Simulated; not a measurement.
Relaxation path of Al2(mu-H)2(OH)4 (bonds counted at the start: 1 Al–Al, 2 Al–H, 4 Al–O, 4 H–O; the start is strongly distorted, with the two bridging H atoms pressed together, and only the shorter Al–H contact of each is counted) (torsions set: O4-Al1-Al2-O9 = 120 deg). The numbers are results of PBE/def2-TZVP, restricted as run, not measurements.

```xyz
12

Al     1.2738    -0.0218     0.0023
Al    -1.2670     0.1644     0.0629
H     -0.2449    -0.7361    -0.8774
O      2.0336     0.0738     1.4480
H      2.4119     0.1542     2.3101
O      1.9417     0.0791    -1.4885
H      2.2168     0.0845    -2.3907
H      0.0797    -1.1649     0.0307
O     -1.9247     1.4032    -0.7787
H     -2.1847     2.1319    -1.3203
O     -2.0010    -0.7834     1.1771
H     -2.3352    -1.3849     1.8242
```
Charge 0, spin multiplicity 1.

Energy above the end point at the optimiser's evaluations (trial steps that it rejected included):

```json
[
 {"evaluation": "1", "kcal/mol": "159.20"},
 {"evaluation": "4", "kcal/mol": "94.09"},
 {"evaluation": "8", "kcal/mol": "44.42"},
 {"evaluation": "11", "kcal/mol": "34.56"},
 {"evaluation": "14", "kcal/mol": "14.50"},
 {"evaluation": "18", "kcal/mol": "1.53"},
 {"evaluation": "21", "kcal/mol": "0.69"},
 {"evaluation": "25", "kcal/mol": "0.43"},
 {"evaluation": "28", "kcal/mol": "0.16"},
 {"evaluation": "31", "kcal/mol": "0.09"},
 {"evaluation": "35", "kcal/mol": "0.00"},
 {"evaluation": "38", "kcal/mol": "0.00"}
]
```

Distances along the way (Å):

| evaluation | Al1–O9 | Al2–H8 |
|---|---|---|
| 1 | 3.59 | 1.89 |
| 8 | 3.66 | 1.92 |
| 15 | 2.05 | 1.81 |
| 23 | 1.84 | 1.74 |
| 30 | 1.86 | 1.76 |
| 38 | 1.86 | 1.76 |

Outcome: it rearranges to an isomer with one H bridge and one OH bridge (Al1–O9 forms, H8 stays bridging as Al2–H8 shortens, and H3 leaves its bridge to end terminal on Al2); minimum (C1).
